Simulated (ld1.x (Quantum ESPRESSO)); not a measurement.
BP86 PAW dataset for Zn, non-relativistic all-electron reference.

- Element: zinc
- Generator: ld1.x (Quantum ESPRESSO) 7.5
- Type: PAW
- Functional: BP86
- Relativity: non-relativistic
- Frozen core: [Ne] 3s2
- Valence charge: 18
- Reference configuration: 3p6 3d10 4s0 4p0 (charge +2)
- Partial waves: 4s (bound, empty): rcut 1.20, rcutus 1.40 bohr; 4s channel at -1.3 Ry: rcut 1.20, rcutus 1.40 bohr; 3p (bound): rcut 1.00, rcutus 1.25 bohr; 4p (bound, empty): rcut 1.00, rcutus 1.25 bohr; 3d (bound): rcut 0.80, rcutus 1.10 bohr; 3d channel at 1 Ry: rcut 0.80, rcutus 1.10 bohr
- Local potential: all-electron potential smoothed inside 1.20 bohr (lloc = -1)
- Core correction: Bessel-smoothed model core, default radius (core density twice the valence density)
- Augmentation charge: PSQ, inside the norm-conserving radii

All-electron outer shells of the reference configuration (BP86, non-relativistic, ld1.x):

| shell | level (eV) | outermost node (bohr) | outermost maximum (bohr) |
| --- | --- | --- | --- |
| 3s | -145.75 | 0.28 | 0.60 |
| 3p | -103.12 | 0.25 | 0.60 |
| 3d | -31.16 | – | 0.56 |
| 4s | -22.40 | 0.85 | 1.91 |
| 4p | -15.23 | 0.91 | 2.28 |

Calculated quality:

| Property | Result |
| --- | --- |
| Cutoffs needed | 120 Ry and 200 Ry (the cutoffs (Ry, on a coarse ladder) from which the occupation-weighted sum of valence levels, in a spherical-Bessel basis at the reference potential, stays within 10 and 1 mRy of its value at 400 Ry) |
| Ghost test | ghost state, extra bound levels that the all-electron valence spectrum of the same l lacks: s at -175.0 eV; a true bound ghost makes a file unfit for plane-wave use (spherical-Bessel basis up to 400 Ry, 20 bohr box) |
| Configuration tests | test run stopped at test 5 of 7 (negative rho), 3 before it not solved; not counted: 3p6 3d10 4s2 4p0 (solver errors, printed error -16.0 eV); 3p6 3d10 4s1 4p0 (solver errors, printed error -4.3 eV); 3p6 3d9 4s2 4p0 (solver errors, printed error -18.7 eV) |
| Lowest eigenvalue of the overlap operator | 0.01 (s channel) |
| Density cutoff estimated by the generator | 765 Ry |

Generation and tests took about 2.7 s on one core of a shared server CPU.
